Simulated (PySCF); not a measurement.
## Es(60+) (einsteinium, charge +60) across methods

[Kr] 4d3, high-spin 4F determinant. Computed with PySCF 2.14 in an uncontracted even-tempered set (18 s from 9.2 bohr⁻², ratio 2.5; 14 p from 12 bohr⁻², ratio 2.5; 8 d from 12 bohr⁻², ratio 2.5; 4 f from 50 bohr⁻², ratio 2.7; 3 g from 76 bohr⁻², ratio 2.7), with the spin-free X2C one-electron Hamiltonian (Gaussian nucleus).

```csv
method,E (hartree),mean ε 4p α (eV),mean ε 4p β (eV),mean ε 4d α (eV),Σ⟨r²⟩ (bohr²),⟨S²⟩
r2SCAN,-30930.44,-4306.1,-4290.2,-3870.3,1.328,3.750
PBE,-30931.59,-4299.3,-4286.7,-3867.5,1.327,3.750
LDA,-30911.42,-4298.1,-4286.6,-3866.4,1.327,3.750
PBE0,-30930.48,-4314.4,-4297.3,-3878.3,1.327,3.750
UHF,-30924.88882,-4357.6,-4326.8,-3908.9,1.328,3.750
```

Spin-orbit coupling is strong in this species (close to jj coupling), so the high-spin LS determinant is a model state, not a physical level.
